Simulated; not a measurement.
Spin states of Al(OH)3, started from a rough parent molecule geometry. Each multiplicity (1, 3) was relaxed separately from this start (or a copy with other small noise):

```xyz
7

Al     0.0228    -0.0099    -0.0002
O     -1.0718    -1.2823     0.1034
H     -1.9128    -1.3968    -0.2991
O     -0.3507     1.3293    -0.9430
H      0.0835     2.1217    -1.1623
O      1.4085    -0.0762     0.8939
H      1.8206    -0.6857     1.4073
```

Charge 0. Energies are electronic, without zero-point terms. Runs at multiplicity 5 are not shown (unconverged, doubtful or too high), so this orders the listed states alone. The multiplicity alone is fixed; the spatial state is the one that the search reached.

### Question
What spin state does PBE0/def2-TZVP (unrestricted) prefer here?

### Answer
Singlet < triplet. The singlet lies lowest; the triplet follows 100.6 kcal/mol above it.

```
state    ΔE (kcal/mol)  <S²>  point group                                        bonding  Hessian
-------  -------------  ----  -----------  ---------------------------------------------  -------
singlet            0.0  0.00          C3h                    same bonds, trigonal planar  minimum
triplet          100.6  2.01           C1  same bonds, pyramidal, angles summing to 291°  minimum
```

- singlet: distances Al1–O2 1.689 Å, Al1–O4 1.689 Å, Al1–O6 1.689 Å; angles at Al1 120, 120, 120°.
- triplet: distances Al1–O2 1.840 Å, Al1–O4 1.710 Å, Al1–O6 1.837 Å; angles at Al1 73, 109, 110°.
